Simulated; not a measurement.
Isoelectronic series with 78 electrons, all held in the configuration [Xe] 4f14 5d9 6s1, which need not be the ground one along the series. All-electron calculation, scalar-relativistic Kohn-Sham, PBE, spin-polarised, spherical densities, finite nucleus; open shells are filled with parallel spins first (spin-orbit coupling, left out, can overturn this in heavy ions); Fermi nuclear charge, rms radius of each element as measured or else 0.836 A^(1/3) + 0.57 fm. Program: a radial shooting solver on a logarithmic mesh with Libxc functionals. Total energies (hartree) and orbital eigenvalues (hartree):

ion,E (hartree),5d down,6s up,5d up,5p down
Pt,-18409.6971,-0.20661,-0.22351,-0.23927,-2.04568
Hg2+,-19616.6810,-1.13958,-0.93053,-1.17865,-3.26848
Pb4+,-20872.0559,-2.37048,-1.85419,-2.41455,-4.80840
Po6+,-22176.5758,-3.83999,-2.95875,-3.88845,-6.59903
Rn8+,-23531.0750,-5.52270,-4.22941,-5.57522,-8.61357
Ra10+,-24937.0408,-7.40489,-5.65890,-7.46128,-10.83848
Th12+,-26395.3646,-9.47821,-7.24331,-9.53834,-13.26610
U14+,-27907.4216,-11.73715,-8.98087,-11.80095,-15.89183
Pu16+,-29474.8722,-14.17787,-10.87119,-14.24529,-18.71285
Cm18+,-31099.9431,-16.79760,-12.91508,-16.86862,-21.72744
Cf20+,-32783.1168,-19.59441,-15.11334,-19.66902,-24.93482
Fm22+,-34526.7717,-22.56679,-17.46808,-22.64501,-28.33465
No24+,-36333.4183,-25.71363,-19.98203,-25.79546,-31.92701
Rf26+,-38204.6333,-29.03417,-22.65791,-29.11963,-35.71241
Sg28+,-40144.0009,-32.52777,-25.49993,-32.61690,-39.69150
Hs30+,-42154.1811,-36.19402,-28.51228,-36.28687,-43.86523
Ds32+,-44236.0921,-40.03282,-31.69830,-40.12943,-48.23493
Cn34+,-46396.4189,-44.04381,-35.06557,-44.14426,-52.80166
Fl36+,-48637.2334,-48.22707,-38.61900,-48.33142,-57.56704
Lv38+,-50963.6446,-52.58258,-42.36608,-52.69091,-62.53262
Og40+,-53380.3727,-57.11045,-46.31442,-57.22286,-67.70015

Cost: 21 timed runs behind this took 0.38 to 0.43 s of wall time each (median 0.4 s), on one thread (processor not recorded).
